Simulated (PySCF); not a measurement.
Write Cartesian coordinates for `C=C1C=C(Cl)/C1=C/F` as optimised with GFN2-xTB.

```
atom  x, y, z in Å
C1    -0.9777   -1.7013   -0.3139
C2    -0.0957   -0.7184   -0.3343
C3     1.1930   -0.4390   -0.9936
C4     1.2864    0.7710   -0.3919
Cl5    2.4112    2.0362   -0.4093
C6     0.0129    0.6193    0.3274
C7    -0.6833    1.3605    1.1711
F8    -1.8529    0.9503    1.6831
H9    -1.8700   -1.6369    0.2837
H10   -0.8316   -2.5963   -0.8938
H11    1.8062   -0.9868   -1.6802
H12   -0.3974    2.3407    1.5257
```

Orientation and origin are arbitrary. Atoms count from 1 in this order. The 4-membered ring C2–C3–C4–C6 has internal angles of 86.5° to 93.7° (sum 360°, against 360° for a flat polygon); it is planar, 0.00 Å rms from its mean plane, widest ring torsion 0°. The 6 C–C bonds span 1.321 Å (C1=C2, drawn double) to 1.496 Å (C2–C6, drawn single), a spread of 0.175 Å. The 8 heavy atoms lie in one plane (0.000 Å rms).

Bonds between heavy atoms (Å): C1=C2 1.321, C2–C3 1.474, C3=C4 1.355, C4–Cl5 1.693, C4–C6 1.470, C6=C7 1.321, C7–F8 1.341, C2–C6 1.496.

Computed geometry: GFN2-xTB, gas phase.

Point group: Cs (every atom within 0.08 Å of its image). No GFN2-xTB frequencies stand behind this structure, so it isn't proved a minimum.

Run time: the PBE0/pcSseg-1 NMR shielding run behind this (12 atoms in its input) took 30 s of wall time on one thread (processor not recorded).
